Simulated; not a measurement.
The numbers below are computed, except where a source is named.
All-electron atom: Ho in [Xe] 4f11 6s2.

Code: a radial shooting solver on a logarithmic mesh with Libxc functionals. Model: scalar-relativistic Kohn-Sham, exchange-only B88, spin-polarised, spherical densities, point nucleus; open shells are filled with parallel spins first (spin-orbit coupling, left out, can overturn this in heavy ions).

Energy parts (eV):
| part | energy |
|---|---|
| total | -343236.90 |
| kinetic | 371354.85 |
| electron-nucleus | -841357.91 |
| Hartree | 134047.24 |
| exchange | -7281.07 |

Orbitals (lengths in bohr, moments of r in powers of bohr; <r^-3> diverges for s and p1/2; r(max) is where P^2 peaks):
| orbital | occ. | eigenvalue (eV) | r(max) | <r^-3> |
|---|---|---|---|---|
| 1s up | 1 | -55506.31 | 0.01311 | - |
| 1s down | 1 | -55506.31 | 0.01311 | - |
| 2s up | 1 | -9283.408 | 0.07461 | - |
| 2s down | 1 | -9283.378 | 0.07461 | - |
| 2p up | 3 | -8223.884 | 0.06060 | 13550 |
| 2p down | 3 | -8223.863 | 0.06060 | 13550 |
| 3s up | 1 | -2072.937 | 0.2112 | - |
| 3s down | 1 | -2071.660 | 0.2112 | - |
| 3p up | 3 | -1749.250 | 0.2077 | 2900 |
| 3p down | 3 | -1747.976 | 0.2077 | 2903 |
| 3d up | 5 | -1338.553 | 0.1696 | 386.5 |
| 3d down | 5 | -1337.580 | 0.1695 | 387.0 |
| 4s up | 1 | -409.6540 | 0.4837 | - |
| 4s down | 1 | -406.8163 | 0.4836 | - |
| 4p up | 3 | -303.1344 | 0.5054 | 653.1 |
| 4p down | 3 | -300.3314 | 0.5053 | 652.4 |
| 4d up | 5 | -159.3354 | 0.5227 | 72.96 |
| 4d down | 5 | -156.5751 | 0.5227 | 72.81 |
| 4f up | 7 | -3.2342 | 0.5227 | 9.863 |
| 4f down | 4 | -0.8460 | 0.5241 | 9.527 |
| 5s up | 1 | -50.0571 | 1.132 | - |
| 5s down | 1 | -48.6309 | 1.137 | - |
| 5p up | 3 | -25.3847 | 1.295 | 81.71 |
| 5p down | 3 | -24.3651 | 1.306 | 78.91 |
| 6s up | 1 | -3.2380 | 3.395 | - |
| 6s down | 1 | -3.1628 | 3.446 | - |

The highest occupied level is 4f down at -0.846 eV. Summed over all electrons, <r^2> = 78.70 bohr^2, which gives a Langevin (diamagnetic) susceptibility term of -62.3 x 10^-6 cm^3/mol. The density falls to 0.001 e/bohr^3 at r = 5.15 bohr.

The run behind this took 0.79 s on one thread (processor not recorded).
